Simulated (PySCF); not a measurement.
## Pa⁴⁶⁺: ionisation energy

Pa⁴⁶⁺ [Kr] 4d9 [4d3/2^4 4d5/2^5, M_J = 5/2] → Pa⁴⁷⁺ [Kr] 4d8 [4d3/2^4 4d5/2^4, M_J = 4], as a difference of total energies. Calculation: PySCF 2.14, in an uncontracted even-tempered set (16 s from 6.3 bohr⁻², ratio 2.8; 14 p from 8.2 bohr⁻², ratio 2.8; 9 d from 8.2 bohr⁻², ratio 2.8; 3 f from 36 bohr⁻², ratio 3); the two-component X2C-1e Hamiltonian. Correlated levels: [Ar] 3d10 frozen; the 90 highest virtual spinors dropped. "Screened" scales the spin-orbit matrix elements by Boettger's factors to mimic the two-electron term; Breit and QED terms are absent.

```
                    method  ionisation energy (eV)
           GHF (spin-free)                  2570.1
          GMP2 (spin-free)                  2570.6
 GHF (screened spin-orbit)                  2549.0
GMP2 (screened spin-orbit)                  2549.5
```

Breit and QED terms and the two-electron picture change are absent.

The spin-free rows relax to the high-spin LS determinant and lack the spin-orbit shift.

The labels give the starting determinants; with spin-orbit coupling the two ends relaxed to ⟨J²⟩ = 8.75, ⟨L²⟩ = 6.22, ⟨S²⟩ = 0.97 and ⟨J²⟩ = 20.00, ⟨L²⟩ = 13.43, ⟨S²⟩ = 1.92.

For comparison: 2550 ± 4 eV (theoretical estimate listed by NIST; NIST Atomic Spectra Database, ionization energies).
